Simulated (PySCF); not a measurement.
Molecule: SMILES [GeH2]([CH3])[GeH3], CH₈Ge₂.

Bonds (- single, = double, # triple, : aromatic): C1-Ge2 1.958 Å, Ge2-Ge3 2.423 Å. C1 carries H4, H5, H6; Ge2 carries H7, H8; Ge3 carries H9, H10, H11.

Geometry PBE0-D3(BJ)/def2-SVP throughout; GIAO in PySCF 2.14.0 with density-fitted response routines, gas phase, one conformer, non-relativistic; equivalent atoms averaged; functional PBE0.

**Question.** How do the absolute shieldings σ depend on the basis set? (ppm; last column core-seconds on shared hosts with different chips, so compare them loosely)

**Answer.** 
```csv
basis set,functions,C1,Ge2,Ge3,H7/H8,H9/H10/H11,H4/H5/H6,core-s
STO-3G,49,239.4,2224.0,2279.6,30.86,31.00,32.64,3
pcSseg-0,75,201.0,1784.6,1879.0,28.69,29.26,32.70,9.6
6-31G,79,204.8,1858.1,1942.1,28.70,29.16,32.29,5.7
6-31G*,94,198.2,1719.6,1799.5,27.81,28.26,31.59,6.9
cc-pVDZ,108,201.8,1725.0,1808.5,27.30,27.70,30.93,9
def2-SVP,118,199.6,1663.1,1744.9,27.32,27.72,31.01,8
pcSseg-1,139,191.1,1552.3,1658.7,27.32,27.72,30.88,19
aug-cc-pVDZ,167,200.5,1723.2,1818.3,27.24,27.66,31.02,31
def2-TZVP,175,193.7,1585.6,1687.6,27.33,27.74,31.19,16
cc-pVTZ,228,193.8,1623.7,1724.6,27.30,27.71,30.93,49
pcSseg-2,274,191.0,1556.1,1662.2,27.27,27.68,30.86,34
```

**Question.** Which nucleus moves most, in ppm?

**Answer.** Ge2 (germanium bonded to C, Ge, 2 H): from 1552.3 ppm with pcSseg-1 to 2224.0 ppm with STO-3G. The smallest spread is 1.84 ppm, at H4/H5/H6. Proton shifts span only some 12 ppm, so a few tenths of a ppm matter as much there as several ppm in carbon.

**Question.** Taking the largest basis, pcSseg-2 (274 functions), as the yardstick, rank the others by their worst heavy-atom deviation.

**Answer.** pcSseg-1 3.7 ppm (139 functions), def2-TZVP 29.5 ppm (175 functions), cc-pVTZ 67.7 ppm (228 functions), def2-SVP 107.0 ppm (118 functions), 6-31G* 163.5 ppm (94 functions), aug-cc-pVDZ 167.2 ppm (167 functions), cc-pVDZ 169.0 ppm (108 functions), pcSseg-0 228.6 ppm (75 functions), 6-31G 302.0 ppm (79 functions), STO-3G 667.9 ppm (49 functions).

Relativistic effects, spin–orbit coupling among them, are left out; they matter for Ge and for the light atoms bonded to it.

A small basis that lands close on one nucleus may do so by chance; judge by the trend and by all nuclei.

Hardware for the timed runs behind this: one thread of various Arm Neoverse and Intel Xeon processors (where recorded). Some machines were shared with other jobs.
